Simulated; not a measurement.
Computed order of ionisation of rutherfordium. At each step one electron was removed from each of the four highest sub-shells of the ion before, moves of one valence electron (up to charge 6) and the configuration listed by NIST were tried, and the lowest configuration was kept. All-electron calculation, Dirac Kohn-Sham, BLYP, spin-unpolarised, spherical densities, finite nucleus; Fermi nuclear charge, rms radius of each element as measured or else 0.836 A^(1/3) + 0.57 fm. Program: a radial shooting solver on a logarithmic mesh with Libxc functionals. Sub-shells are occupied by j as written (lower j first in brackets).

species             lowest configuration found  NIST configuration  margin to the next tried (eV)  IE (eV)  NIST IE (eV)    kind
Rf28+             [Xe] 4f14 5d(3/2: 4, 5/2: 4)                same                         23.895   862.90           860  theory
Rf29+             [Xe] 4f14 5d(3/2: 4, 5/2: 3)                same                         24.350   899.37           899  theory
Rf30+             [Xe] 4f14 5d(3/2: 4, 5/2: 2)                same                         24.809   936.20           936  theory
Rf31+             [Xe] 4f14 5d(3/2: 4, 5/2: 1)                same                         25.273   973.38           972  theory
Rf32+             [Xe] 4f14 5d(3/2: 4, 5/2: 0)                same                         25.741   1037.1          1036  theory
Rf33+             [Xe] 4f14 5d(3/2: 3, 5/2: 0)                same                         139.02   1075.9          1073  theory
Rf34+             [Xe] 4f14 5d(3/2: 2, 5/2: 0)                same                         139.57   1115.1          1114  theory
Rf35+             [Xe] 4f14 5d(3/2: 1, 5/2: 0)                same                         140.11   1154.6          1151  theory
Rf36+                                [Xe] 4f14                   -                         140.62   1335.5             -
Rf37+    [Kr] 4d10 4f14 5s2 5p(1/2: 2, 3/2: 3)                   -                         159.89   1376.6             -
Rf38+    [Kr] 4d10 4f14 5s2 5p(1/2: 2, 3/2: 2)                   -                         162.02   1417.8             -
Rf39+    [Kr] 4d10 4f14 5s2 5p(1/2: 2, 3/2: 1)                   -                         164.19   1459.3             -

Reference values: NIST Atomic Spectra Database (exp. = measured, semi-emp. = semi-empirical, theory = theoretical value adopted there). Spin polarisation and multiplet splitting are left out, so open shells lie too high by an amount that depends on their filling.

Beside tabulated values, note that spin-unpolarised runs miss the spin-polarisation part of the exchange energy of open shells.

Time and hardware: 13 timed runs behind this took 0.16 to 0.2 s of wall time each (median 0.19 s), on one thread (processor not recorded).
